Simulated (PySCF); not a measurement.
**Electron correlation in Md (mendelevium, neutral)**

[Rn] 5f12 7s2 7p1, one real determinant (an excited configuration). All numbers are calculated (PySCF 2.14, the spin-free X2C one-electron Hamiltonian (Gaussian nucleus), in cc-pVDZ-X2C (9s8p6d4f1g, 100 functions)). Frozen: [Xe] 4f14 5d10; 23 electrons correlated.

| level | correlation energy (mhartree) |
| --- | --- |
| CCSD | -758.02 |
| (T) | -20.84 |
| CCSD(T) | -778.86 |

Diagnostics: T1 = 0.026, D1 = 0.1395, largest double amplitude 0.091.

Task: Is a single reference adequate?

Result: Mostly. T1 lies below 0.03, but a double amplitude of this size points to a near-degeneracy that CCSD handles and MP2 describes poorly.

The basis was made for the ground configuration and has no added diffuse functions, which can raise the energy of the promoted electron.

The reference is one real determinant that mixes LS terms of this configuration.
